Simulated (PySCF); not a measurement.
## C3H3F7Te: C2F6Te and fluoromethane

The system is a cluster of C2F6Te and fluoromethane, neutral, singlet.

```csv
part,name,SMILES,atoms,charge,multiplicity
1,C2F6Te,FC(F)(F)[Te]C(F)(F)F,1–9,0,1
2,fluoromethane,CF,10–14,0,1
```

```tsv
atom	part	x (Å)	y (Å)	z (Å)
F1	1	1.443	0.312	0.093
C2	1	1.193	-0.497	-0.929
F3	1	2.006	-0.162	-1.930
F4	1	1.497	-1.732	-0.558
Te5	1	-0.895	-0.311	-1.574
C6	1	-1.506	0.192	0.467
F7	1	-1.049	-0.681	1.357
F8	1	-2.839	0.164	0.496
F9	1	-1.114	1.401	0.849
C10	2	1.224	-0.312	-4.828
F11	2	0.392	-1.088	-4.052
H12	2	2.265	-0.629	-4.670
H13	2	0.949	-0.437	-5.886
H14	2	1.115	0.744	-4.536
```

In these coordinates Te5···F11 is 2.899 Å. Part 2 is then moved rigidly along that line, all else held; at short range other atoms may come into contact.

The starting structure comes from a short search with a few starts; no frequency run checks that it is a minimum, and another way of binding may lie lower.

Computed with PySCF 2.14.0: OPBE-D3(BJ)/def2-SVP interaction energy, counterpoise and uncorrected, gas phase. Density fitting is used. The geometry comes from PBE0-D3(BJ)/def2-SVP.

Energies in kcal/mol, cluster less frozen parts; CP is counterpoise-corrected. Electrostatic, Pauli, orbital and dispersion terms sum to the uncorrected value; Pauli holds the exchange-correlation of the frozen density too, and orbital the superposition error (at most 4.77 kcal/mol here).

| Te5···F11 (Å) | CP | uncorrected | electrostatic | Pauli | orbital | dispersion |
| --- | --- | --- | --- | --- | --- | --- |
| 2.464 | 5.64 | 0.86 | -15.40 | 35.43 | -12.19 | -6.97 |
| 2.609 | ? | ? | ? | ? | ? | ? |
| 2.754 | -0.20 | -4.10 | -7.02 | 15.41 | -6.98 | -5.51 |
| 2.899 | ? | ? | ? | ? | ? | ? |
| 3.189 | -2.63 | -5.37 | -2.65 | 4.36 | -3.50 | -3.58 |
| 3.624 | -2.79 | -4.40 | -1.30 | 0.92 | -1.88 | -2.13 |
| 4.348 | -1.57 | -1.96 | -0.60 | -0.02 | -0.51 | -0.83 |

Task: Fill in the withheld rows.

Result: 
| Te5···F11 (Å) | CP | uncorrected | electrostatic | Pauli | orbital | dispersion |
| --- | --- | --- | --- | --- | --- | --- |
| 2.609 | 1.96 | -2.35 | -10.27 | 23.26 | -9.12 | -6.23 |
| 2.899 | -1.47 | -4.97 | -4.93 | 10.23 | -5.46 | -4.82 |

Atoms past Kr carry effective core potentials.

The 7 runs took 6.7 min in all, one thread each of Arm Neoverse N1 on a shared host, launched as `OMP_NUM_THREADS=1 python cluster_run.py task.json out`.
